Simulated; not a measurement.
Reactions of CH8AlNSi2 (`C=[N][Al]([SiH3])[SiH3]`).

Computed with an electronic-structure code on PBE0-D4/def2-TZVP structures; ΔE is electronic, products minus reactants. CCSD(T)/CBS adds triple-zeta CCSD(T) − MP2 to the extrapolated MP2 energy (def2 sets, frozen cores). This one scheme is used for every species. For Ge, Mg outer-core shells are correlated without core-valence functions, which leaves a few kJ/mol of doubt a bond. Scalar relativity is left out up to krypton. One conformer a species, not always the lowest.

Question: Order these by ΔE at CCSD(T)/CBS, lowest first. (Estimate.)
A. `C=[N][Al]([SiH3])[SiH3]` + `C[NH][GeH3]` → `C[N]([SiH3])[GeH3]` + `C=[N][AlH][SiH3]`
B. `C=[N][Al]([SiH3])[SiH3]` + SiH₄ → `[SiH3][Al]([SiH3])[SiH3]` + `C=N`
C. `C=[N][Al]([SiH3])[SiH3]` + H₂O → SiH₄ + `C=[N][Al]([OH])[SiH3]`
D. `C=[N][Al]([SiH3])[SiH3]` + `BO` → `O[BH][Al]([SiH3])[SiH3]` + `C=N`
E. `C=[N][Al]([SiH3])[SiH3]` + `[OH][Mg][SH]` → `[SiH3][O][Mg][SH]` + `C=[N][AlH][SiH3]`
F. `C=[N][Al]([SiH3])[SiH3]` + CH₄ → `[CH3][Al]([SiH3])[SiH3]` + `C=N`
G. `C=[N][Al]([SiH3])[SiH3]` + `C[SiH2][AlH][OH]` → `C[SiH2][AlH][O][SiH3]` + `C=[N][AlH][SiH3]`
H. `C=[N][Al]([SiH3])[SiH3]` + H₂ → `C=[N][AlH][SiH3]` + SiH₄

Answer: C (-122.3 kJ/mol), E (-110.5 kJ/mol), G (-95.5 kJ/mol), A (-43.9 kJ/mol), H (-7.9 kJ/mol), B (+77.5 kJ/mol), F (+92.9 kJ/mol), D (+120.1 kJ/mol).

Largest T1 diagnostic: 0.016, for `C=[N][Al]([SiH3])[SiH3]`.

Wall-clock times of runs on species here: PBE0-D4/def2-TZVP vibrational analysis (15 runs), 0.15 s to 9.5 min each. They ran on 2 to 4 threads of various AMD EPYC, Arm Neoverse and Intel Xeon processors (where recorded), plus one NVIDIA H100 GPU for one of the runs. Some shared hosts and GPUs; development build.
